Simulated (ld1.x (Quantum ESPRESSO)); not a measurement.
Transferability test, PAW potential for gallium (Ga)

```
Element                 : gallium
Generator               : ld1.x (Quantum ESPRESSO) 7.5
Type                    : PAW
Functional              : PBEsol
Relativity              : scalar-relativistic
Frozen core             : [Ne]
Valence charge          : 21
Reference configuration : 3s2 3p6 3d10 4s2 4p1
Partial waves           : 3s (bound): rcut 1.20, rcutus 1.30 bohr; 4s (bound): rcut 1.20, rcutus 1.30 bohr; 3p (bound): rcut 1.15, rcutus 1.40 bohr; 4p (bound): rcut 1.15, rcutus 1.40 bohr; 3d (bound): rcut 1.05, rcutus 1.30 bohr; 3d channel at 3.65 Ry: rcut 1.05, rcutus 1.30 bohr
Local potential         : all-electron potential smoothed inside 1.15 bohr (lloc = -1)
Core correction         : a·sin(br)/r model core inside 1.05 bohr
Augmentation charge     : PSQ, inside the norm-conserving radii
```

Energies are relative to the spin-unpolarised reference configuration 3s2 3p6 3d10 4s2 4p1; without spin polarisation the order of configurations can differ from experiment.

Its overlap operator is not positive definite in a basis up to 400 Ry (lowest eigenvalue s -0.09), so the file is unfit for use: the generalised eigenproblem breaks down once the basis is large enough, and its test numbers describe a broken file.

```json
{"valence configuration": "3s2 3p6 3d10 4s2 4p0", "charge": "+1", "ΔE all-electron (eV)": "5.679", "error AE − PS (meV)": "+1.2"}
{"valence configuration": "3s2 3p6 3d10 4s1 4p0", "charge": "+2", "ΔE all-electron (eV)": "26.815", "error AE − PS (meV)": "-3.5"}
{"valence configuration": "3s2 3p6 3d10 4s0 4p0", "charge": "+3", "ΔE all-electron (eV)": "57.936", "error AE − PS (meV)": "-12"}
{"valence configuration": "3s2 3p6 3d10 4s0 4p3", "charge": "0", "ΔE all-electron (eV)": "13.390", "error AE − PS (meV)": "+71"}
{"valence configuration": "3s2 3p6 3d10 4s1 4p2", "charge": "0", "ΔE all-electron (eV)": "6.551", "error AE − PS (meV)": "+9.7"}
{"valence configuration": "3s2 3p6 3d9 4s2 4p2", "charge": "0", "ΔE all-electron (eV)": "20.321", "error AE − PS (meV)": "+59"}
{"valence configuration": "3s1 3p6 3d10 4s2 4p1", "charge": "+1", "ΔE all-electron (eV)": "157.353", "error AE − PS (meV)": "+18"}
```

Levels in the configuration 3s2 3p6 3d10 4s0 4p0:

```csv
level,all-electron (eV),pseudo (eV)
3s,-181.391,-181.388
3p,-132.292,-132.290
3d,-52.458,-52.453
```

The ghost test of this file was not conclusive.

Cost: the run behind this took 2.2 s on one thread (processor not recorded).
